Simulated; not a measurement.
A structure drawn as `F[SiH]1C[Se]1`, with this starting geometry:

```xyz
7

F     1.838   -0.823   -0.975
Si    0.156   -0.597   -0.678
C    -0.251    0.762    0.470
Se   -0.264   -0.848    1.661
H    -0.873   -1.119   -1.573
H     0.613    1.423    0.740
H    -1.220    1.203    0.354
```

Charge 0, multiplicity 1.

(1) Does it keep its bonds when the program relaxes it at PBE-D4/def2-SVP and then PBE0-D4/def2-TZVP?

(2) Give the relaxed structure. (Best estimate.)

Atoms count as bonded under 1.1 times the sum of their covalent radii (H–H under 0.85 Å, pairs among N, O and F under 1.55 Å), and a drawn bond as lost past 1.3 times.

Answers

(1) Yes, every drawn bond is still there and no new one forms.

(2) The calculation gave: 
Z-matrix (Å, degrees):
```
Si
C 1 1.822
Se 1 2.199 2 60.4
F 1 1.590 2 118.3 3 -110.9
H 1 1.472 2 122.7 3 110.2
H 2 1.085 1 121.7 3 -103.3
H 2 1.085 1 119.7 3 102.9
```
All modes are real.

Wall-clock times of runs on this molecule (7 atoms): PBE0-D4/def2-SVP single point, 1.6 s; PBE0-D4/def2-TZVP relaxation, 40 s; PBE0-D4/def2-TZVP vibrational analysis, 2.2 min. They ran on 2 threads of Arm Neoverse V1. The hosts were shared with other jobs. The program was a development build.
